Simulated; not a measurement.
Results of a calculation; reference values are marked as such.
Polarisability of the radium ion Ra8+, [Hg], at imaginary frequency. Level of theory: scalar-relativistic Kohn-Sham, exchange-only LDA, spin-polarised, spherical densities, finite nucleus; Fermi nuclear charge, rms radius 5.7211 fm (a radial shooting solver on a logarithmic mesh with Libxc functionals). Response by self-consistent Sternheimer equations with the Hartree and adiabatic exchange-only LDA kernel, the relativistic mass of each level held fixed and spin-orbit coupling left out.

w (hartree),alpha1(iw) (bohr^3),alpha2(iw) (bohr^5)
0.00266,3.142,4.205
0.0143,3.142,4.204
0.0360,3.139,4.203
0.0697,3.132,4.200
0.118,3.113,4.191
0.186,3.071,4.172
0.280,2.987,4.131
0.413,2.832,4.048
0.605,2.571,3.885
0.892,2.191,3.577
1.35,1.727,3.041
2.12,1.239,2.253
3.59,0.7549,1.360
6.94,0.3311,0.5952
17.5,0.08607,0.1342

Static values: alpha1 = 3.142 bohr^3 (0.4656 angstrom^3; uncoupled 5.569), alpha2 = 4.205 bohr^5, alpha3 = 14.36 bohr^7. C6 = 12.32, C8 = 98.06, triple-dipole C9 = 25.84 atomic units. One-pole (London) frequency 4 C6 / (3 alpha1^2) = 1.664 hartree, against 4.409 for minus the highest occupied eigenvalue.

Cost: the calculation behind this took 1.2 s of wall time on one thread (processor not recorded).
